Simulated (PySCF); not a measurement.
PySCF input for B(H)3(PH3) cation (BH₆P), SMILES B.P (of its parts, which are bonded in the computed structure), charge +1, multiplicity 2, C-PCM-ωB97X/def2-SVP. The structure is a stationary point at B3LYP-D3(BJ)/def2-TZVP. The geometry has at least one imaginary mode, so it is a saddle point at that level. The spin state was assumed, not searched. The isomer is the one that the SMILES or the coordinates give; other isomers of the formula were not compared.

```python
import numpy as np
from pyscf import gto, scf, dft
from pyscf.solvent import pcm

mol = gto.M(
    atom='''
    B    -1.32771259   -0.08553865   -0.00000000
    H    -1.74021851   -0.31231569    1.11524066
    H    -2.21492672    0.81416117    0.00000000
    H    -1.74021850   -0.31231569   -1.11524065
    P     0.59437805    0.01384933    0.00000000
    H     1.13690624    0.65246699    1.12221829
    H     1.13690624    0.65246699   -1.12221828
    H     1.14444340   -1.27451047   -0.00000001
    ''',
    basis='def2-SVP',
    charge=1,
    spin=1,
    max_memory=1600,
    verbose=3,
)
mf = dft.UKS(mol, xc='wb97x').density_fit(auxbasis='def2-universal-jkfit')
mf.grids.level = 3
mf.conv_tol = 1e-9
mf.max_cycle = 100
mf.kernel()
fine, coarse = mf.grids, dft.Grids(mol).set(level=1).build(with_non0tab=True)
for _ in range(3):  # follow internal instabilities
    mf.grids = coarse
    mo, _, stable, _ = mf.stability(return_status=True, nroots=4)
    mf.grids = fine
    if stable:
        break
    mf.kernel(mf.make_rdm1(mo, mf.mo_occ))
res = {}
for name, eps in {'water': 78.355, 'tetrahydrofuran': 7.4257, 'ethanol': 24.852}.items():
    s = mf.PCM()
    s.with_solvent.method, s.with_solvent.eps, s.with_solvent.lebedev_order = 'C-PCM', eps, 29
    s.kernel(mf.make_rdm1())
    res[name] = (s.e_tot, eps, s.dip_moment(), s.mo_energy, s.converged)
    print(f'{name}: electrostatic solvation free energy {(s.e_tot - mf.e_tot) * 627.509474:.3f} kcal/mol')
```

Output:

```

WARN: HOMO -0.255973195224799 >= LUMO -0.255973195224798

converged SCF energy = -369.282734843422  <S^2> = 0.7544396  2S+1 = 2.0044347
<class 'pyscf.df.df_jk.DFUKS'> wavefunction is stable in the internal stability analysis

WARN: PCM is an experimental feature. It is still in testing.
Features and APIs may be changed in the future.

converged SCF energy = -369.384163573177  <S^2> = 0.75443919  2S+1 = 2.0044343

WARN: System has nonzero charge 1; the dipole moment is origin-dependent.
Location of origin: [0. 0. 0.]

Dipole moment(X, Y, Z, Debye):  0.40363,  0.49096,  0.00000
water: electrostatic solvation free energy -63.647 kcal/mol

WARN: PCM is an experimental feature. It is still in testing.
Features and APIs may be changed in the future.

converged SCF energy = -369.371570113067  <S^2> = 0.7544388  2S+1 = 2.0044339

WARN: System has nonzero charge 1; the dipole moment is origin-dependent.
Location of origin: [0. 0. 0.]

Dipole moment(X, Y, Z, Debye):  0.33173,  0.47443,  0.00000
tetrahydrofuran: electrostatic solvation free energy -55.745 kcal/mol

WARN: PCM is an experimental feature. It is still in testing.
Features and APIs may be changed in the future.

converged SCF energy = -369.381323129744  <S^2> = 0.75443909  2S+1 = 2.0044342

WARN: System has nonzero charge 1; the dipole moment is origin-dependent.
Location of origin: [0. 0. 0.]

Dipole moment(X, Y, Z, Debye):  0.38699,  0.48714,  0.00000
ethanol: electrostatic solvation free energy -61.865 kcal/mol
```

Self-consistency was reached.
